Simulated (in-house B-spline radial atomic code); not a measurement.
Binding energies in Db II (Db+)

NIST's tabulated ground configuration is [Rn] 5f14 6d2 7s2; each binding energy is the energy of the ion with one electron taken from that subshell, relaxed, less that of the parent. Level of theory: Dirac-Hartree-Fock, average of configuration, Fermi nucleus of rms radius 5.95995 fm; calculated with a B-spline radial code for spherical atoms. Energies include first-order Breit, QED and recoil terms.

```tsv
subshell	X-ray name	binding energy (eV)	-ε (eV)	relaxation (eV)
1s	K	160740	162048.2	122.1
2s	L1	31900.8	32153.1	73.7
2p1/2	L2	30882.3	31146.8	80.8
2p3/2	L3	23406.5	23569.1	71.3
3s	M1	8471.9	8554.8	43.8
3p1/2	M2	8003.1	8088.5	45.8
3p3/2	M3	6209.5	6269.1	40.5
4s	N1	2371.4	2404.6	22.9
4p1/2	N2	2150.2	2183.4	23.3
4p3/2	N3	1648.9	1673.5	20.4
4f5/2	N6	766.4	788.2	21.7
4f7/2	N7	742.5	763.3	21.3
5p1/2	O2	493.7	506.6	10.6
5p3/2	O3	360.7	370.3	8.8
6s	P1	103.4	107.1	3.2
6p1/2	P2	70.55	73.81	2.87
6p3/2	P3	46.69	48.70	1.93
5f5/2	-	39.62	44.95	5.53
5f7/2	-	36.38	41.39	5.28
7s	-	14.96	15.32	0.30
6d	-	14.11	14.82	0.74
```

Relaxation = -ε minus the binding energy without Breit, QED and recoil terms.

Emission lines follow as differences of binding energies, with λ = 12398.42 eV·Å / E:

```
 line       holes  energy (eV)  wavelength (Å)
 K-L3  1s → 2p3/2     137333.7         0.09028
 K-L2  1s → 2p1/2     129857.9        0.095477
 K-M3  1s → 3p3/2     154530.7        0.080233
L1-M3  2s → 3p3/2      25691.3         0.48259
L3-M1  2p3/2 → 3s      14934.6         0.83018
```

What screening constant σ does Moseley's law, E = (3/4)·13.6057 eV·(Z - σ)², need for K-L3?

σ = -11.01.

Moseley's non-relativistic formula needs a falling, then negative, screening constant for heavy elements, because relativity binds the 1s electron more strongly than the formula allows.

What does it cost to remove both a 3s and a 4p3/2 electron?

10172 eV, which is 51.36 eV more than the two single binding energies together.

What does it cost to remove both a 5p1/2 and a 6d electron?

519.22 eV, which is 11.46 eV more than the two single binding energies together.

What does it cost to remove both a 2p1/2 and a 3s electron?

39524 eV, which is 169.5 eV more than the two single binding energies together.

Cost: 42 timed runs behind this took 1.8 to 2.3 s of wall time each (median 1.9 s), on one thread (processor not recorded).
